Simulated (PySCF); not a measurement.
# AtCl⁺: from constants to spectrum

UHF-CCSD(T) constants of AtCl⁺, ²Π (doublet), unpaired electrons π ↑ (PySCF, scalar-relativistic core potentials, basis sets At cc-pVDZ-PP with ECP60, Cl cc-pV(D+d)Z; masses 209.9871 and 34.9689 u):

```
ωe   : 364.9 cm⁻¹
ωexe : 1.33 cm⁻¹
Be   : 0.09725 cm⁻¹
αe   : 0.000418 cm⁻¹
```

Q: What force constant and bond length do these constants imply?

A: Reduced mass μred = 29.977 u; k = 5.8918×10⁻⁷·μred·ωe² (u, cm⁻¹, mdyn/Å) = 2.35 mdyn/Å; Re = √(16.8576/(μred·Be)) (u, cm⁻¹, Å) = 2.405 Å.

Q: Estimate the centrifugal constant D from the Kratzer relation and find the Dunham coefficient a1.

A: D = 4Be³/ωe² = 2.76e-08 cm⁻¹; a1 = −1 − αeωe/(6Be²) = -3.69.

Correlated steps freeze 9 core orbitals. These are scalar-relativistic numbers at best; spin–orbit coupling would shift them, the dissociation energy most. The state is the lowest determinant that a PBE0 search found; another state may lie lower at other levels.
